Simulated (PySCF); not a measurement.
Atomic charges against the basis set

C5H7B.
SMILES with atom numbers: `[BH2:1][C:2]1=[CH:3][C:4]/1=[CH:5]/[CH3:6]` (hydrogens: H7, H8 on B1; H9 on C3; H10 on C5; H11, H12, H13 on C6)

PBE0 throughout (PySCF), one geometry, spherical d and f functions. Isolated species at its PBE0-D3(BJ)/def2-SVP geometry (one conformer only). Atoms taken as equivalent share a column and are averaged. The first 7 of 10 kinds of atom are listed.

Mulliken charges (e):

```tsv
basis	functions	B1	C2	C3	C4	C5	C6	H7/H8
STO-3G	37	+0.163	-0.100	-0.091	+0.004	-0.131	-0.233	-0.022
6-31G	68	+0.131	-0.091	-0.085	-0.025	-0.232	-0.541	-0.009
pcSseg-0	68	+0.256	-0.315	-0.106	-0.158	-0.274	-0.671	+0.037
6-31G*	98	-0.021	+0.022	-0.213	+0.152	-0.291	-0.563	+0.018
cc-pVDZ	119	+0.035	+0.068	-0.114	+0.161	-0.278	-0.027	-0.008
def2-SVP	119	+0.038	-0.011	-0.070	+0.113	-0.240	-0.025	-0.005
aug-cc-pVDZ	201	-1.396	-0.381	+0.723	+0.377	+0.707	+0.244	+0.571
6-311+G(2d,p)	204	-0.169	+0.286	-0.562	+1.031	-0.613	-0.688	+0.019
def2-TZVP	228	-0.060	+0.007	-0.117	-0.044	-0.169	-0.331	+0.042
cc-pVTZ	278	-0.033	+0.011	-0.208	+0.092	-0.189	-0.272	+0.032
IGLO-III	280	+0.208	-0.126	-0.073	-0.039	-0.081	-0.354	-0.029
pcSseg-2	314	+0.371	-0.290	-0.114	-0.006	-0.094	+0.021	-0.039
```

IAO charges (e):

```tsv
basis	functions	B1	C2	C3	C4	C5	C6	H7/H8
STO-3G	37	+0.070	-0.102	-0.101	+0.017	-0.221	-0.393	+0.020
6-31G	68	+0.016	-0.079	-0.127	+0.034	-0.249	-0.425	+0.034
pcSseg-0	68	+0.014	-0.079	-0.119	+0.025	-0.245	-0.420	+0.034
6-31G*	98	+0.030	-0.086	-0.118	+0.050	-0.257	-0.403	+0.028
cc-pVDZ	119	+0.012	-0.079	-0.121	+0.050	-0.262	-0.403	+0.034
def2-SVP	119	+0.021	-0.077	-0.115	+0.047	-0.257	-0.394	+0.029
aug-cc-pVDZ	201	+0.015	-0.078	-0.124	+0.049	-0.273	-0.413	+0.034
6-311+G(2d,p)	204	+0.018	-0.080	-0.122	+0.050	-0.273	-0.415	+0.033
def2-TZVP	228	+0.017	-0.080	-0.122	+0.050	-0.271	-0.416	+0.033
cc-pVTZ	278	+0.016	-0.081	-0.123	+0.050	-0.270	-0.417	+0.033
IGLO-III	280	+0.017	-0.080	-0.123	+0.050	-0.273	-0.417	+0.034
pcSseg-2	314	+0.018	-0.080	-0.122	+0.050	-0.272	-0.416	+0.033
```

Hirshfeld charges (e):

```json
{"basis": "STO-3G", "functions": "37", "B1": "+0.180", "C2": "-0.047", "C3": "-0.011", "C4": "-0.020", "C5": "-0.090", "C6": "-0.034", "H7/H8": "-0.053"}
{"basis": "6-31G", "functions": "68", "B1": "+0.151", "C2": "-0.045", "C3": "-0.023", "C4": "-0.016", "C5": "-0.105", "C6": "-0.101", "H7/H8": "-0.041"}
{"basis": "pcSseg-0", "functions": "68", "B1": "+0.155", "C2": "-0.047", "C3": "-0.018", "C4": "-0.014", "C5": "-0.098", "C6": "-0.106", "H7/H8": "-0.044"}
{"basis": "6-31G*", "functions": "98", "B1": "+0.151", "C2": "-0.042", "C3": "-0.019", "C4": "-0.014", "C5": "-0.109", "C6": "-0.103", "H7/H8": "-0.042"}
{"basis": "cc-pVDZ", "functions": "119", "B1": "+0.152", "C2": "-0.045", "C3": "-0.018", "C4": "-0.010", "C5": "-0.106", "C6": "-0.113", "H7/H8": "-0.043"}
{"basis": "def2-SVP", "functions": "119", "B1": "+0.153", "C2": "-0.045", "C3": "-0.018", "C4": "-0.008", "C5": "-0.107", "C6": "-0.116", "H7/H8": "-0.043"}
{"basis": "aug-cc-pVDZ", "functions": "201", "B1": "+0.157", "C2": "-0.053", "C3": "-0.023", "C4": "-0.014", "C5": "-0.110", "C6": "-0.128", "H7/H8": "-0.039"}
{"basis": "6-311+G(2d,p)", "functions": "204", "B1": "+0.162", "C2": "-0.056", "C3": "-0.021", "C4": "-0.018", "C5": "-0.110", "C6": "-0.120", "H7/H8": "-0.041"}
{"basis": "def2-TZVP", "functions": "228", "B1": "+0.157", "C2": "-0.052", "C3": "-0.021", "C4": "-0.013", "C5": "-0.109", "C6": "-0.123", "H7/H8": "-0.041"}
{"basis": "cc-pVTZ", "functions": "278", "B1": "+0.155", "C2": "-0.049", "C3": "-0.021", "C4": "-0.011", "C5": "-0.109", "C6": "-0.124", "H7/H8": "-0.041"}
{"basis": "IGLO-III", "functions": "280", "B1": "+0.156", "C2": "-0.052", "C3": "-0.023", "C4": "-0.014", "C5": "-0.109", "C6": "-0.127", "H7/H8": "-0.039"}
{"basis": "pcSseg-2", "functions": "314", "B1": "+0.156", "C2": "-0.051", "C3": "-0.023", "C4": "-0.012", "C5": "-0.109", "C6": "-0.128", "H7/H8": "-0.040"}
```

ESP-fitted charges (e):

| basis | functions | B1 | C2 | C3 | C4 | C5 | C6 | H7/H8 |
| --- | --- | --- | --- | --- | --- | --- | --- | --- |
| STO-3G | 37 | +0.207 | +0.057 | -0.262 | +0.049 | -0.136 | -0.350 | -0.076 |
| 6-31G | 68 | +0.279 | -0.002 | -0.281 | +0.075 | -0.291 | -0.221 | -0.094 |
| pcSseg-0 | 68 | +0.343 | -0.053 | -0.298 | +0.049 | -0.241 | -0.320 | -0.105 |
| 6-31G* | 98 | +0.244 | +0.020 | -0.272 | +0.051 | -0.259 | -0.248 | -0.083 |
| cc-pVDZ | 119 | +0.239 | +0.010 | -0.259 | +0.039 | -0.264 | -0.188 | -0.077 |
| def2-SVP | 119 | +0.239 | +0.013 | -0.269 | +0.050 | -0.272 | -0.178 | -0.078 |
| aug-cc-pVDZ | 201 | +0.260 | +0.009 | -0.294 | +0.064 | -0.273 | -0.201 | -0.084 |
| 6-311+G(2d,p) | 204 | +0.263 | +0.007 | -0.297 | +0.065 | -0.283 | -0.217 | -0.084 |
| def2-TZVP | 228 | +0.251 | +0.019 | -0.297 | +0.061 | -0.273 | -0.220 | -0.082 |
| cc-pVTZ | 278 | +0.253 | +0.014 | -0.289 | +0.056 | -0.264 | -0.216 | -0.083 |
| IGLO-III | 280 | +0.265 | +0.004 | -0.291 | +0.066 | -0.284 | -0.191 | -0.085 |
| pcSseg-2 | 314 | +0.264 | +0.012 | -0.299 | +0.072 | -0.286 | -0.201 | -0.086 |

Some averages cover members that differ in this geometry, most widely: H7/H8, Mulliken in aug-cc-pVDZ +0.536 to +0.606 e.

Task: Which scheme is steadiest as the basis changes?

Result: Largest range over the bases for any column: IAO 0.06 e, Hirshfeld 0.09 e, ESP-fitted 0.17 e, Mulliken 1.77 e. IAO charges move least and Mulliken charges most, counted in e. Without the minimal STO-3G basis the ranges are IAO 0.03, Hirshfeld 0.03, ESP-fitted 0.14, Mulliken 1.77 e.

Task: How much do the charges still move between the two largest bases, IGLO-III and pcSseg-2?

Result: At most, over all atoms: Mulliken 0.375 e, IAO 0.002 e, Hirshfeld 0.002 e, ESP-fitted 0.010 e.

Task: What do the same runs give for the total energy, the frontier levels and the dipole moment?

Result: 
| basis | energy (Eh) | HOMO (eV) | LUMO (eV) | μ (D) |
| --- | --- | --- | --- | --- |
| STO-3G | -216.5200 | -3.82 | 0.60 | 1.00 |
| 6-31G | -219.1186 | -5.55 | -1.73 | 1.10 |
| pcSseg-0 | -218.6822 | -5.92 | -2.05 | 1.02 |
| 6-31G* | -219.1794 | -5.52 | -1.71 | 1.25 |
| cc-pVDZ | -219.1945 | -5.65 | -1.93 | 1.22 |
| def2-SVP | -219.0265 | -5.73 | -1.96 | 1.18 |
| aug-cc-pVDZ | -219.2030 | -5.76 | -2.04 | 1.27 |
| 6-311+G(2d,p) | -219.2384 | -5.77 | -2.05 | 1.27 |
| def2-TZVP | -219.2573 | -5.76 | -2.02 | 1.28 |
| cc-pVTZ | -219.2531 | -5.75 | -2.00 | 1.27 |
| IGLO-III | -219.2609 | -5.77 | -2.05 | 1.27 |
| pcSseg-2 | -219.2585 | -5.78 | -2.04 | 1.27 |

The dipole is fixed by the density alone, so its range of 0.28 D shows that the density itself changes with the basis, not only its division among atoms.

Run times: 12 timed runs behind this (inputs of 13 atoms) took 3.6 to 51 s of wall time each (median 17 s), on one thread of Arm Neoverse V1. For example: PBE0/STO-3G NMR shielding, 3.6 s; PBE0/6-31G NMR shielding, 6.5 s; PBE0/def2-SVP NMR shielding, 10 s; PBE0/aug-cc-pVDZ NMR shielding, 24 s; PBE0/IGLO-III NMR shielding, 38 s; PBE0/pcSseg-2 NMR shielding, 51 s. This isn't a like-for-like benchmark. The hosts were shared with other jobs.
